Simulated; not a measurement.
Consider the formal exchange of groups at the Al–Se bond: `[CH3][AlH][Se]C` + `[SiH3][SbH2]` → `[CH3][AlH][SiH2][SbH2]` + `C[SeH]`.

Computed with an electronic-structure code on PBE0-D4/def2-TZVP structures; ΔE is electronic, products minus reactants. CCSD(T)/CBS adds triple-zeta CCSD(T) − MP2 to the extrapolated MP2 energy (def2 sets, frozen cores). Functionals use def2-TZVPP. Elements past krypton have def2 core potentials. For Sb, Se outer-core shells are correlated without core-valence functions, which leaves a few kJ/mol of doubt a bond. Scalar relativity is left out up to krypton. Each species was taken in one conformer, which may not be the lowest.

Task: Is it downhill or uphill in electronic energy at CCSD(T)/CBS, and by how much? (Estimate.)

Result: Computed: Uphill: ΔE = +95.7 kJ/mol.

Task: What do these levels give: BLYP-D4, PBE0-D4, ωB97M-V, PBE0, CCSD/def2-SVP, SCS-MP2/def2-QZVPP? (An estimate is asked.)

Result: the program gave: BLYP-D4 94.0, PBE0-D4 84.6, ωB97M-V 98.2, PBE0 87.5, CCSD/def2-SVP 103.2, SCS-MP2/def2-QZVPP 106.2 kJ/mol.

Largest T1 diagnostic among the species: 0.014.

From PBE to PBE0 (25 % exact exchange), in def2-TZVPP and without D4, ΔE moves by +6.8 kJ/mol. The D4 term adds −5.3 kJ/mol with B3LYP and −2.9 kJ/mol with PBE0; it sums over pairs of atoms, weighted by their polarisabilities, and B3LYP, whose exchange is more repulsive, gets the larger term.

B3LYP here is the variant with VWN-RPA as its local correlation; programs differ in this.

Wall times of runs on species here (6 to 12 atoms): BLYP-D4/def2-TZVPP single point (4 runs), 1.4 to 2.9 s each; PBE0-D4/def2-TZVP vibrational analysis (4 runs), 43 s to 3.7 min each. They ran on 2 to 4 threads of Arm Neoverse V1 (where recorded). Some hosts were shared with other jobs. The program was a development build.
